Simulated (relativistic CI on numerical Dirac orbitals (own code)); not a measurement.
## Inner-shell lines of Nb34+

Method of calculation: Dirac-Coulomb-Breit CI, orbitals from a KLI potential per configuration, model QED, unscaled Slater integrals (own radial code, finite nucleus).

CI space: 1s2 2s2 2p3, 1s 2s2 2p4, 1s 2s2 2p3 3p, 1s2 2s 2p4, 1s 2s 2p5, 1s 2s 2p4 3p. Levels of other configurations are missing.

The table holds the strongest lines. The upper levels have an inner-shell vacancy. Auger decay, open to those above the ionisation limit, is not computed, and radiative decays to configurations outside the model are missing too. Absolute energies can be off by a few tenths of a per cent, so close lines can change order. LS names give the leading component, which can be well under half, for lower levels too. Brackets number the levels in order of energy.

```tsv
λ (Å)	Upper	Lower	A (s⁻¹)	gA (s⁻¹)
0.741759	1s 2s2 2p4 4P_5/2 [14]	1s2 2s2 2p3 2D°_5/2 [3]	4.68e+14	2.81e+15
0.741706	1s 2s 2p5 4P°_5/2 [21]	1s2 2s 2p4 4P_3/2 [9]	4.95e+14	2.97e+15
0.741535	1s 2s 2p5 2P°_3/2 [27]	1s2 2s 2p4 2P_1/2 [13]	8.48e+14	3.39e+15
0.741091	1s 2s2 2p4 2D_5/2 [18]	1s2 2s2 2p3 2P°_3/2 [5]	9.88e+14	5.93e+15
0.741072	1s 2s2 2p4 4P_5/2 [14]	1s2 2s2 2p3 2D°_3/2 [2]	7.00e+14	4.20e+15
0.741063	1s 2s2 2p4 2S_1/2 [16]	1s2 2s2 2p3 2P°_1/2 [4]	1.18e+15	2.36e+15
0.740459	1s 2s2 2p4 2P_3/2 [15]	1s2 2s2 2p3 2D°_5/2 [3]	1.03e+15	4.12e+15
0.740252	1s 2s2 2p4 2D_3/2 [20]	1s2 2s2 2p3 2P°_3/2 [5]	6.82e+14	2.73e+15
0.739293	1s 2s 2p5 2P°_3/2 [25]	1s2 2s 2p4 2D_5/2 [10]	1.32e+15	5.30e+15
0.738907	1s 2s 2p5 4P°_5/2 [21]	1s2 2s 2p4 4P_3/2 [8]	4.24e+14	2.55e+15
0.737555	1s 2s 2p5 4P°_3/2 [23]	1s2 2s 2p4 4P_1/2 [7]	1.02e+15	4.10e+15
0.737405	1s 2s 2p5 2P°_3/2 [27]	1s2 2s 2p4 2P_3/2 [12]	1.07e+15	4.26e+15
0.737251	1s 2s2 2p4 4P_5/2 [14]	1s2 2s2 2p3 2P°_3/2 [1]	7.04e+14	4.22e+15
0.736914	1s 2s 2p5 4P°_5/2 [21]	1s2 2s 2p4 4P_5/2 [6]	1.76e+15	1.06e+16
0.736887	1s 2s2 2p4 2P_1/2 [19]	1s2 2s2 2p3 2P°_1/2 [4]	1.41e+15	2.81e+15
0.736393	1s 2s2 2p4 2D_3/2 [20]	1s2 2s2 2p3 2P°_1/2 [4]	9.96e+14	3.98e+15
0.736353	1s 2s 2p5 2P°_1/2 [24]	1s2 2s 2p4 4P_3/2 [8]	2.89e+15	5.78e+15
0.736186	1s 2s2 2p4 2D_5/2 [18]	1s2 2s2 2p3 2D°_5/2 [3]	1.67e+15	1.00e+16
0.736158	1s 2s2 2p4 4P_3/2 [17]	1s2 2s2 2p3 2D°_3/2 [2]	1.66e+15	6.65e+15
0.736032	1s 2s 2p5 4P°_1/2 [26]	1s2 2s 2p4 4P_3/2 [9]	3.05e+15	6.10e+15
0.735967	1s 2s2 2p4 2P_3/2 [15]	1s2 2s2 2p3 2P°_3/2 [1]	2.70e+15	1.08e+16
0.735865	1s 2s 2p5 2P°_3/2 [27]	1s2 2s 2p4 2D_5/2 [10]	2.28e+15	9.13e+15
0.73577	1s 2s 2p5 2P°_1/2 [28]	1s2 2s 2p4 2P_3/2 [12]	1.31e+15	2.62e+15
0.735605	1s 2s 2p5 4P°_3/2 [23]	1s2 2s 2p4 4P_5/2 [6]	1.78e+15	7.13e+15
0.735545	1s 2s 2p5 2P°_3/2 [25]	1s2 2s 2p4 4P_3/2 [8]	7.88e+14	3.15e+15
0.735527	1s 2s2 2p4 2S_1/2 [16]	1s2 2s2 2p3 2P°_3/2 [1]	1.51e+15	3.02e+15
0.735499	1s 2s2 2p4 2S_1/2 [22]	1s2 2s2 2p3 2P°_3/2 [5]	3.47e+15	6.94e+15
0.735358	1s 2s2 2p4 2D_3/2 [20]	1s2 2s2 2p3 2D°_5/2 [3]	2.31e+15	9.26e+15
0.735176	1s 2s2 2p4 2P_1/2 [19]	1s2 2s2 2p3 2D°_3/2 [2]	2.30e+15	4.59e+15
0.637883	1s 2s 2p4 3p 4P°_5/2 [77]	1s2 2s 2p4 4P_5/2 [6]	4.86e+14	2.92e+15
0.636817	1s 2s2 2p3 3p 4P_5/2 [35]	1s2 2s2 2p3 2P°_3/2 [1]	3.15e+14	1.89e+15
0.636235	1s 2s2 2p3 3p 2D_5/2 [59]	1s2 2s2 2p3 2D°_5/2 [3]	5.11e+14	3.07e+15
0.635931	1s 2s2 2p3 3p 4P_5/2 [56]	1s2 2s2 2p3 2D°_3/2 [2]	3.20e+14	1.92e+15
0.635913	1s 2s2 2p3 3p 2F_7/2 [62]	1s2 2s2 2p3 2D°_5/2 [3]	3.57e+14	2.86e+15
0.635669	1s 2s2 2p3 3p 2D_5/2 [99]	1s2 2s2 2p3 2P°_3/2 [5]	3.04e+14	1.82e+15
```

Run time: the run behind this took 0.43 s of wall time on one thread (processor not recorded).
